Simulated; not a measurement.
Reactions of `NBCl`.

Program: an electronic-structure code. Geometries: PBE0-D4/def2-TZVP. ΔE: electronic, gas phase. CBS: MP2 limit from def2 TZ/QZ plus the TZ coupled-cluster correction, frozen cores. This one scheme is used for every species, atoms too. DFT in def2-TZVPP. No spin–orbit coupling; open shells (•) take unrestricted orbitals. Spin–orbit coupling would lower the free atoms: a little for F. Elements past krypton have def2 core potentials. Bonds to Te are less sure, by a few kJ/mol each and by 10 to 20 or more in all where they break to atoms, as the def2 sets lack core-valence functions. Each species was taken in one conformer, which may not be the lowest.

```tsv
reaction	CCSD(T)/CBS(def2) (eV)
`NBCl` + F• → `N[B]Cl`• + H–F	-1.29
`NBCl` + `B[SiH2]Cl` → `B[SiH](Cl)BN` + HCl	0.92
`NBCl` + `N=CO` → `NB/N=C/O` + HCl	0.23
`NBCl` + `NC=O` → `NBNC=O` + HCl	?
`NBCl` + HCl → `ClBCl` + NH₃	?
`NBCl` + H₂Te → `ClB[TeH]` + NH₃	0.73
`NBCl` + `[CH3][AlH][OH]` → `[CH3][AlH][O]BN` + HCl	-0.28
`NBCl` + CH₃NH₂ → `CNBCl` + NH₃	-0.14
```

**Question.** Fill in the missing values. (An estimate is asked.)

**Answer.** The calculation gave: `NBCl` + `NC=O` → `NBNC=O` + HCl: +0.10 eV; `NBCl` + HCl → `ClBCl` + NH₃: +0.49 eV.

Largest T1 diagnostic: 0.016, for `NC=O`.

Wall-clock times of runs on species here (2 to 12 atoms): PBE0-D4/def2-TZVPP single point (18 runs), 0.15 to 5.5 s each; PBE0-D4/def2-TZVP vibrational analysis (17 runs), 1.2 s to 5.3 min each. They ran on 2 to 4 threads of various AMD EPYC, Arm Neoverse and Intel Xeon processors (where recorded). Some hosts were shared with other jobs. The program was a development build.
